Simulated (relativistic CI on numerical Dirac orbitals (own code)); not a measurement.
## Energy levels of Es89+

Computed by Dirac-Coulomb-Breit CI, separate exchange-only KLI orbitals for each configuration, model QED (radiative potential, 1s self-energy scaled to tabulated hydrogen-like ionisation energies), unscaled Slater integrals (own radial code, finite nucleus).

Configurations in the expansion (outside the closed core 1s2): 2s2 2p6, 2s2 2p5 3s, 2s2 2p5 3p, 2s2 2p5 3d, 2s 2p6 3s, 2s 2p6 3p, 2s 2p6 3d, 2s2 2p5 4s, 2s2 2p5 4p, 2s2 2p5 4d, 2s2 2p5 4f, 2s2 2p4 3s2, 2s2 2p4 3s 3p, 2s2 2p5 5s, 2s2 2p4 3s 3d, 2s2 2p5 5p, 2s2 2p4 3p2, 2s2 2p5 5d, 2s2 2p5 5f, 2s2 2p5 5g, 2s2 2p4 3p 3d, 2s 2p6 4s, 2s 2p5 3s2, 2s2 2p4 3d2, 2s 2p6 4p, 2s 2p6 4d, 2s 2p6 4f, 2s 2p5 3s 3p, 2s 2p5 3s 3d, 2s 2p5 3p2, 2s 2p5 3p 3d, 2s 2p6 5s, 2s 2p6 5p, 2s 2p6 5d, 2s 2p6 5f, 2s 2p6 5g. Levels of other configurations are missing.

```csv
No.,Configuration,Term,J,E (eV),%,Next component (%),Landé g,Lifetime (s)
1,2s2 2p6,1S,0,0.0,100,,,
2,2s2 2p5 3s,3P°,2,14754.5,100,,1.442,1.50e-11
3,2s2 2p5 3s,1P°,1,14768.0,67,33 3P°,1.095,1.41e-15
4,2s2 2p5 3p,3D,2,14997.9,50,33 1D,1.107,1.85e-13
5,2s2 2p5 3p,3P,1,14998.4,50,30 3S,1.435,1.19e-12
6,2s2 2p5 3p,3D,3,16587.6,100,,1.287,3.02e-14
7,2s2 2p5 3p,1P,1,16589.2,56,37 3S,1.282,3.06e-14
8,2s2 2p5 3p,3P,2,16608.5,67,33 1D,1.287,2.52e-14
9,2s2 2p5 3p,1S,0,16696.5,65,35 3P,,2.54e-14
10,2s2 2p5 3d,3P°,0,16820.0,100,,,4.29e-14
11,2s2 2p5 3d,3F°,3,16828.3,54,40 1F°,1.020,4.23e-14
12,2s2 2p5 3d,3P°,1,16832.9,59,37 3D°,1.063,1.51e-15
13,2s2 2p5 3d,3D°,2,16843.9,54,19 1D°,1.024,4.12e-14
14,2s2 2p5 3d,3F°,4,17153.4,100,,1.210,1.10e-12
15,2s2 2p5 3d,1D°,2,17165.8,47,42 3P°,1.179,4.17e-13
16,2s2 2p5 3d,3D°,3,17179.7,71,27 1F°,1.202,1.04e-12
17,2s2 2p5 3d,1P°,1,17217.9,62,25 3P°,1.063,1.06e-16
18,2s2 2p5 3s,3P°,0,20412.1,100,,,5.53e-13
19,2s2 2p5 3s,3P°,1,20414.8,66,33 1P°,1.264,5.69e-15
20,2s2 2p5 3p,3D,1,20641.4,74,22 1P,0.597,5.70e-13
21,2s2 2p5 3p,3P,0,20727.5,65,35 1S,,2.07e-13
22,2s 2p6 3s,3S,1,21196.5,100,,1.932,2.21e-15
23,2s 2p6 3s,1S,0,21258.4,100,,,2.37e-15
24,2s 2p6 3p,3P°,1,21441.1,67,33 1P°,1.265,4.26e-16
25,2s 2p6 3p,3P°,0,21445.1,100,,,2.26e-15
26,2s2 2p5 4s,3P°,2,21638.9,100,,1.446,3.05e-15
27,2s2 2p5 4s,1P°,1,21644.1,66,33 3P°,1.090,1.96e-15
28,2s2 2p5 4p,3D,2,21737.5,50,33 1D,1.112,2.56e-15
29,2s2 2p5 4p,3P,1,21738.0,50,30 3S,1.429,2.64e-15
30,2s2 2p5 3p,3D,2,22251.4,50,33 1D,1.121,2.35e-14
31,2s2 2p5 3p,3P,1,22253.1,50,29 3S,1.489,2.72e-14
32,2s2 2p5 4p,3D,3,22389.2,100,,1.293,7.05e-15
33,2s2 2p5 4p,1P,1,22390.6,56,37 3S,1.289,7.22e-15
34,2s2 2p5 4p,3P,2,22397.2,67,33 1D,1.293,7.02e-15
35,2s2 2p5 4p,1S,0,22427.3,66,34 3P,,6.99e-15
36,2s2 2p5 4d,3P°,0,22477.6,100,,,2.52e-15
37,2s2 2p5 4d,3F°,3,22480.2,53,40 1F°,1.026,2.49e-15
38,2s2 2p5 4d,3P°,1,22481.9,58,37 3D°,1.065,1.27e-15
39,2s2 2p5 4d,3D°,2,22484.6,42,16 2s2 2p5 3d 3F°,0.963,3.11e-15
40,2s2 2p5 3d,3F°,2,22491.0,59,16 1D°,0.788,9.67e-15
41,2s2 2p5 3d,3D°,1,22514.3,48,33 1P°,0.824,2.08e-16
42,2s2 2p5 4d,3F°,4,22621.0,100,,1.217,2.18e-15
43,2s2 2p5 4d,1D°,2,22625.4,47,42 3P°,1.189,2.20e-15
44,2s2 2p5 4d,3D°,3,22630.8,71,27 1F°,1.210,2.19e-15
45,2s2 2p5 4d,1P°,1,22647.2,60,25 3P°,1.085,1.92e-16
```

Energies count from the lowest computed level; ° marks odd parity; lifetimes are radiative, by E1, M1, E2, M2 decay to levels of this space only.

The mean weight of the leading LS term, summed over parents, in these 45 levels is 70 %, and that of the leading jj configuration (from the same eigenvectors) 99 %, so jj coupling describes them better and the LS labels are nominal.

At this charge energies of transitions that change n are usually good to better than 1 %, and those within a shell (Δn = 0) to a few per cent.

LS names give the leading component of a level, which can be under half, so a name can repeat, a term be missing and a line seem to break the LS rules.

Run time: the run behind this took 2.7 s of wall time on one thread (processor not recorded).
